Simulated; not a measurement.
Ac+, 88 electrons, occupied as [Xe] 4f14 5d10 6s1.75 6p6 7s2 7p0.25 (fractional occupations, a model configuration). All-electron calculation, scalar-relativistic Kohn-Sham, LDA (Slater exchange, Perdew-Zunger correlation), spin-polarised, spherical densities, point nucleus; open shells are filled with parallel spins first (spin-orbit coupling, left out, can overturn this in heavy ions). Program: a radial shooting solver on a logarithmic mesh with Libxc functionals.

Local quantities along the radius. ELF = 1/(1 + alpha^2) is the electron localisation function; alpha = (tau - tau_W)/tau_unif compares the Pauli kinetic energy density with that of the uniform gas (summed over spins). tau is taken from the large components.

```
   r/bohr * ELF (the largest magnitude, 1, reaches the edge; | marks zero)
 0.001078 |                                                      *
 0.001497 |                                                      *
 0.002062 |                                                      *
 0.002862 |                                                      *
 0.003941 |                                                      *
 0.005471 |                                                     *
 0.007595 |                                                    *
  0.01046 |                                              *
  0.01452 |                             *
  0.01999 |                 *
  0.02776 |                          *
  0.03822 |                                       *
  0.05306 |                                    *
  0.07366 |                   *
   0.1014 |                            *
   0.1408 |                                     *
   0.1939 |                  *
   0.2692 |                             *
   0.3707 |                                     *
   0.5146 |                  *
   0.7144 |                               *
   0.9839 |                              *
    1.366 |                    *
    1.881 |                                 *
    2.611 |                *
    3.596 |                  *
    4.991 |                                         *
    6.929 |             *
    9.542 *
```

On this mesh the ELF has minima near r = 0.020, 0.074, 0.23, 0.51, 1.4, 3.1 bohr, which separate the shells, and maxima near 0.045 (0.74), 0.14 (0.70), 0.32 (0.70), 0.84 (0.66), 1.9 (0.62), 5.0 (0.76).

The run behind this needed 0.35 s of wall time on one thread of AMD EPYC 7R43. The host was shared with other jobs, which can slow a run.
